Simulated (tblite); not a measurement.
Input of a run (GFN2-xTB geometry optimisation, gas phase (tblite 0.8.0)), started from a force field or distance geometry:
```
{"job": {"kind": "relax", "xc": "GFN2-xTB", "basis": "xTB"}, "charge": 0, "multiplicity": 1}
C      3.891900    -0.009100     0.058900
C      2.748900    -0.683000    -0.067200
C      1.442600    -0.084800     0.074500
C      1.241200     1.269100     0.318800
C     -0.031800     1.806800     0.451600
C     -1.152500     1.010400     0.302200
C     -0.982400    -0.330900     0.044700
C     -2.164400    -1.173500    -0.094700
C     -3.502400    -0.505900     0.043900
O     -2.091800    -2.419400    -0.330200
C      0.288400    -0.869900    -0.067600
H      4.838000    -0.531600    -0.047400
H      3.917900     1.058400     0.270700
H      2.851600    -1.763500    -0.264700
H      2.078200     1.926300     0.444800
H     -0.133300     2.866800     0.657600
H     -2.128600     1.462900     0.403300
H     -3.548700     0.350200    -0.663300
H     -4.298000    -1.221100    -0.220900
H     -3.681800    -0.209600     1.104500
H      0.407900    -1.931700    -0.265400
```

Output (eV, eV/Å):
```
step      E/eV     max force
  0    -830.37582    3.931
  1    -830.46776    4.113
  2    -830.56977    0.621
  3    -830.58469    0.362
  4    -830.60480    0.416
  5    -830.61281    0.331
  6    -830.62067    0.188
  7    -830.62373    0.159
  8    -830.62630    0.143
  9    -830.62842    0.135
 10    -830.63052    0.114
 11    -830.63262    0.155
 12    -830.63503    0.152
 13    -830.63753    0.165
 14    -830.64000    0.168
 15    -830.64268    0.145
 16    -830.64595    0.168
 17    -830.64931    0.145
 18    -830.65172    0.119
 19    -830.65300    0.078
 20    -830.65382    0.080
 21    -830.65470    0.090
 22    -830.65551    0.064
 23    -830.65604    0.052
 24    -830.65634    0.044
 25    -830.65657    0.037
 26    -830.65676    0.033
 27    -830.65690    0.024
 28    -830.65699    0.021
 29    -830.65707    0.026
 30    -830.65716    0.026
 31    -830.65726    0.023
 32    -830.65734    0.019
 33    -830.65741    0.017
 34    -830.65746    0.018
 35    -830.65752    0.017
 36    -830.65758    0.018
 37    -830.65763    0.015
 38    -830.65767    0.014
 39    -830.65770    0.013
 40    -830.65773    0.012
 41    -830.65776    0.013
 42    -830.65778    0.012
 43    -830.65781    0.013
 44    -830.65783    0.013
 45    -830.65785    0.010
```

Question: Summarise the run.

Answer: The energy falls by 6.5 kcal/mol over 45 L-BFGS steps, the largest force on an atom goes from 3.93 to 0.010 eV/Å, and the atoms move by 0.101 Å rms after alignment. The bond that changes most is C8=O10 (ketone carbonyl carbon to ketone oxygen), which shortens by 0.059 Å. Bonds longer at the end by more than 0.005 Å: 7 of 21; shorter: 11. Among the angles that change most is C3–C2–H14, from 120.5° to 114.2°. The energy never rose by more than 1e-5 eV on the way. The first step brought 33 % of the lowering.

Question: What are the final bond lengths?

Answer: C1=C2 1.327 Å, C2–C3 1.458 Å, C3–C4 1.396 Å, C4–C5 1.383 Å, C5–C6 1.384 Å, C6–C7 1.394 Å, C7–C8 1.487 Å, C8–C9 1.509 Å, C8=O10 1.211 Å, C7–C11 1.393 Å, C3–C11 1.392 Å, C1–H12 1.076 Å, C1–H13 1.076 Å, C2–H14 1.083 Å, C4–H15 1.079 Å, C5–H16 1.081 Å, C6–H17 1.079 Å, C9–H18 1.088 Å, C9–H19 1.087 Å, C9–H20 1.088 Å, C11–H21 1.081 Å. Numbering counts from 1 in the input's order; the species is `C=Cc1cccc(C(C)=O)c1`.

Its lowest GFN2-xTB frequency is 4 cm⁻¹, too small to tell a flat minimum from a shallow saddle. The numbers are those of one conformer. 2 starts were optimised and ended at 0.00 and 0.14 kcal/mol (GFN2-xTB); the lowest of these is shown.

Shape of the structure used: `[CH2:1]=[CH:2][c:3]1[cH:4][cH:5][cH:6][c:7]([C:8]([CH3:9])=[O:10])[cH:11]1`: C1–C2–C3–C4 0°, C6–C7–C8–C9 1°.

All values are computed, not measured.

Wall times with 21 atoms in the input: GFN2-xTB geometry optimisation, 0.29 s; GFN2-xTB harmonic vibrations run, 0.73 s. They ran on one thread of AMD EPYC 9R45. Each time covers all that its run computed. The hosts were shared with other jobs, which can slow a run.
